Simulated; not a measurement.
Fm7+, configuration [Rn] 5f7 (the NIST ground configuration).

Calculated with a radial shooting solver on a logarithmic mesh with Libxc functionals: scalar-relativistic Kohn-Sham, PBE, spin-unpolarised, spherical densities, point nucleus.

Energy parts (hartree):
part                       energy
total                 -34721.6074
kinetic                42679.9498
electron-nucleus      -89230.8928
Hartree                12375.7327
exchange-correlation    -546.3971

Orbitals (lengths in bohr, moments of r in powers of bohr; r(max) is where P^2 peaks):
orbital	occ.	eigenvalue (hartree)	<1/r>	r(max)
1s	2	-5259.041	145.0	0.006887
2s	2	-1019.507	34.17	0.04214
2p	6	-817.9300	26.91	0.03708
3s	2	-267.1574	12.46	0.1201
3p	6	-212.3367	10.45	0.1253
3d	10	-171.2895	9.592	0.1029
4s	2	-74.28606	5.455	0.2665
4p	6	-56.46700	4.667	0.2894
4d	10	-40.82616	4.210	0.2919
4f	14	-25.01797	3.871	0.2495
5s	2	-20.21400	2.530	0.5418
5p	6	-14.47410	2.149	0.6070
5d	10	-9.05790	1.823	0.6740
6s	2	-5.82659	1.144	1.102
6p	6	-4.26219	0.9374	1.297
5f	7	-3.99406	1.377	0.7920

The highest occupied level is 5f at -108.68 eV. The density falls to 0.001 e/bohr^3 at r = 2.85 bohr.

Time and hardware: the calculation behind this took 0.18 s of wall time on one thread (processor not recorded).
